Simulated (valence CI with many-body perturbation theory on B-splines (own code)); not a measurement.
**The 21-electron sequence from Pb61+ to Fm79+**

Method: valence CI with perturbative core correlation (CI+MBPT): three valence electrons over a frozen Dirac-Fock core [Ar], a basis of 9 s, 9 p, 10 d, 8 f, 5 g, 3 h, 1 i functions for each j, with the one-electron correlation potential Σ1, the two-electron term Σ2, the three-electron term Σ3, Breit, model QED; selected CI, second order for the rest (own B-spline code, finite nucleus). Basis and details of the method differ along the sequence, and some ions are missing.

Excitation energies in eV above the lowest level of each ion. Labels name the leading LS component, so a column can jump where levels mix; a blank means that no level of the computed list carries the label, and where several do, the lowest of them is shown. The ionisation energies from NIST are mostly theoretical or semi-empirical. By estimate, terms of the open shell hold to 2 to 4 % up to charges of about 25 and to about 1 % beyond; near the neutral end and where shells cross, configurations can be misplaced by 0.1 to 0.6 eV.

| Ion | Lowest level | IE (eV) | IE, NIST (eV) | 3d³ ⁴F_5/2 | 3d³ ⁴P_3/2 | 3d³ ²H_9/2 | 3d³ ²G_7/2 | 3d³ ⁴P_1/2 | 3d³ ²D_5/2 |
| --- | --- | --- | --- | --- | --- | --- | --- | --- | --- |
| Pb61+ | 3d³ ²D_3/2 | 6597.9 | 6597 ± 12 | 110.6 | 117.5 | 121.3 | 122.1 | 123.7 | 151.5 |
| Bi62+ | 3d³ ²D_3/2 | 6805.6 | 6804 ± 15 | 117.5 | 124.5 | 128.3 | 129.1 | 130.8 | 159.1 |
| At64+ | 3d³ ²D_3/2 | 7231.2 | 7230 ± 24 | 132.2 | 139.4 | 143.1 | 144.2 | 145.9 | 175.3 |
| Rn65+ | 3d³ ²D_3/2 | 7449 | 7450 ± 30 | 140.0 | 147.3 | 151.0 | 152.2 | 153.9 | 183.9 |
| Fr66+ | 3d³ ²D_3/2 | 7670.3 | 7670 ± 40 | 148.2 | 155.6 | 159.3 | 160.5 | 162.3 | 192.8 |
| Ra67+ | 3d³ ²D_3/2 | 7895 | 7890 ± 40 | 156.7 | 164.2 | 167.9 | 169.2 | 171.0 | 202.0 |
| Ac68+ | 3d³ ²D_3/2 | 8123.1 | 8120 ± 50 | 165.6 | 173.2 | 176.8 | 178.2 | 180.1 | 211.6 |
| Th69+ | 3d³ ²D_3/2 | 8354.7 | 8350 ± 50 | 174.9 | 182.6 | 186.2 | 187.7 | 189.5 | 221.6 |
| Pa70+ | 3d³ ²D_3/2 | 8589.7 | 8590 ± 60 | 184.5 | 192.3 | 195.9 | 197.4 | 199.3 | 232.0 |
| Cm75+ | 3d³ ²D_3/2 | 9817.1 | 9820 ± 100 | 238.9 | 247.2 | 250.5 | 252.5 | 254.6 | 289.9 |
| Bk76+ | 3d³ ²D_3/2 | 10073 | 10070 ± 110 | 251.0 | 259.4 | 262.7 | 264.8 | 267.0 | 302.8 |
| Cf77+ | 3d³ ²D_3/2 | 10333 | 10330 ± 120 | 263.7 | 272.1 | 275.3 | 277.5 | 279.8 | 316.2 |
| Es78+ | 3d³ ²D_3/2 | 10596 | 10590 ± 120 | 276.8 | 285.3 | 288.4 | 290.7 | 293.1 | 330.0 |
| Fm79+ | 3d³ ²D_3/2 | 10863 | 10860 ± 140 | 290.3 | 299.0 | 302.0 | 304.4 | 306.9 | 344.3 |

(1) Does the computed ground configuration or its J change in this range?

Shares of the ionisation energy in eV, for some of the ions:

```json
{"Ion": "Pb61+", "Σ1": "2.73", "Σ2": "6.30", "Σ3": "0.0710", "Breit": "-7.15", "QED": "0.367"}
{"Ion": "At64+", "Σ1": "2.76", "Σ2": "6.36", "Σ3": "0.0707", "Breit": "-8.21", "QED": "0.407"}
{"Ion": "Fr66+", "Σ1": "2.78", "Σ2": "6.40", "Σ3": "0.0704", "Breit": "-8.96", "QED": "0.434"}
{"Ion": "Ac68+", "Σ1": "2.80", "Σ2": "6.43", "Σ3": "0.0700", "Breit": "-9.76", "QED": "0.461"}
{"Ion": "Pa70+", "Σ1": "2.82", "Σ2": "6.47", "Σ3": "0.0696", "Breit": "-10.6", "QED": "0.488"}
{"Ion": "Bk76+", "Σ1": "2.90", "Σ2": "6.57", "Σ3": "0.0678", "Breit": "-13.5", "QED": "0.567"}
{"Ion": "Es78+", "Σ1": "2.92", "Σ2": "6.60", "Σ3": "0.0671", "Breit": "-14.5", "QED": "0.591"}
```

Results:

(1) No, it stays 3d³ with J = 3/2; its leading component is 42 % ²D at the start and 44 % ²D at the end, where the leading jj configuration holds 100 %.

Cost: 14 timed runs behind this took 20 to 65 s of wall time each (median 33 s), on one thread of various AMD EPYC, Arm Neoverse and Intel Xeon processors. The hosts were shared with other jobs, which can slow a run.
